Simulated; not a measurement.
The numbers below are computed, except where a source is named.
How relativity changes the ionisation of the lawrencium ion Lr3+ ([Rn] 5f14) to Lr4+ ([Rn] 5f13). Spin-unpolarised spherical Kohn-Sham, PBE, point nucleus unless stated (finite: rms radius 5.9465 fm), a radial shooting solver on a logarithmic mesh with Libxc functionals. A level marked "c x" has the speed of light scaled by that factor and shares open shells by 2j + 1; other Dirac levels either fill j = l - 1/2 first or share by 2j + 1.

| level | E(Lr3+) (hartree) | E(Lr4+) (hartree) | IE (eV) | HOMO | <r> HOMO (bohr) |
|---|---|---|---|---|---|
| non-rel. | -33561.6380 | -33559.5670 | 56.354 | 5f | 0.9186 |
| scalar-rel. | -37547.7230 | -37546.0224 | 46.277 | 5f | 0.9820 |
| scalar-rel., finite nucleus | -37490.4913 | -37488.7896 | 46.306 | 5f | 0.9817 |
| Dirac, 2j+1 shares | -37783.9789 | -37782.2980 | 45.739 | 5f7/2 | 1.001 |
| Dirac, low j first | -37783.9789 | -37782.3420 | 44.542 | 5f7/2 | 1.001 |
| Dirac, 2j+1 shares, finite nucleus | -37724.9731 | -37723.2909 | 45.775 | 5f7/2 | 1.001 |
| Dirac, c x 5 | -33682.8623 | -33680.8067 | 55.937 | 5f7/2 | 0.9212 |
| Dirac, c x 100 | -33561.9379 | -33559.8670 | 56.353 | 5f7/2 | 0.9186 |

NIST Atomic Spectra Database: 43.6 eV (semi-empirical). The relativistic part of the total energy of Lr3+ is -4163 hartree (Dirac, 2j+1 shares, finite nucleus), 12 % of the non-relativistic value. Spin polarisation and multiplet splitting of open shells are left out at every level.

Beside tabulated values, note that relativity, absent from the non-relativistic runs, is large for the heavy elements, and spin-unpolarised runs miss the spin-polarisation part of the exchange energy of open shells, and scalar-relativistic runs lack spin-orbit coupling.

Timing: 16 timed runs behind this took 0.18 to 0.32 s of wall time each (median 0.28 s), on one thread (processor not recorded).
